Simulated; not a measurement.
The gradient vanishes at this geometry of SiHCl3 (point group C3v).

```xyz
5

Si    -0.0913    -0.0066    -0.5641
Cl    -1.4216    -1.5448     0.0731
Cl    -0.6520     1.9948    -0.0933
Cl     1.9908    -0.4560    -0.4915
H      0.1740     0.0127     1.0759
```
Charge 0, spin multiplicity 3.

Minimum or saddle, according to PBE/def2-TZVP, unrestricted?

Minimum. Modes (cm⁻¹): 83, 83, 211, 312, 313, 345 (the lowest ones). At this level the state lies 3.90 eV above the end found at multiplicity 1. At this point <S²> = 2.00.
